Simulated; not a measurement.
Isolated molecules relaxed with PBE0-D4/def2-TZVP; ΔE leaves out vibrations. CCSD(T)/CBS is the MP2 limit (def2-TZVPP, def2-QZVPP) plus CCSD(T) − MP2 in def2-TZVPP, frozen cores. DFT in def2-TZVPP. HSE06 is defined as in plane-wave codes. One conformer a species, not always the lowest. Close contacts that the SMILES don't draw, and that count in the energies: S···Al 2.50 Å in `N[SiH2][AlH][SiH2]S`.

Reaction (isomerisation): `[SiH3][N]([SiH3])[AlH][SH]` → `N[SiH2][AlH][SiH2]S`

Is it downhill or uphill in electronic energy at CCSD(T)/CBS, and by how much? (Best estimate.)

Computed: Uphill: ΔE = +207.8 kJ/mol.

What do these levels give: r2SCAN-D4, HSE06-D4, ωB97X-V, BLYP, r2SCAN, PBE0, CAM-B3LYP, HF/def2-TZVPP, MP2/def2-TZVPP, CCSD/def2-TZVPP, SCS-MP2/def2-QZVPP, CCSD/CBS(def2)? (Best estimate.)

Computed: r2SCAN-D4 190.1, HSE06-D4 169.3, ωB97X-V 201.0, BLYP 188.2, r2SCAN 189.3, PBE0 167.3, CAM-B3LYP 212.8, HF/def2-TZVPP 246.0, MP2/def2-TZVPP 223.9, CCSD/def2-TZVPP 214.5, SCS-MP2/def2-QZVPP 229.4, CCSD/CBS(def2) 213.1 kJ/mol.

Largest T1 diagnostic among the species: 0.013.

From r2SCAN to r2SCAN0 (25 % exact exchange), in def2-TZVPP and without D4, ΔE moves by +5.6 kJ/mol. At CCSD(T), def2-SVP lies +7.1 kJ/mol from the extrapolated value and def2-TZVPP +1.4 kJ/mol. In def2-TZVPP, CCSD(T) changes the Hartree–Fock value by −36.8 kJ/mol (the triples alone add −5.4 kJ/mol) and MP2 changes it by −22.1 kJ/mol.

Wall-clock times of runs on species here (13 atoms): PBE0-D4/def2-TZVPP single point (2 runs), 1.9 to 2.1 s each; CCSD(T)/def2-SVP single point (2 runs), 2.3 to 4.7 s each; PBE0-D4/def2-TZVP relaxation (2 runs), 39 to 81 s each; CCSD(T)/def2-TZVPP single point (2 runs), 3.1 to 3.4 min each. They ran on 4 threads of AMD EPYC 9R45 (where recorded). Some hosts were shared, and the program was a development build.
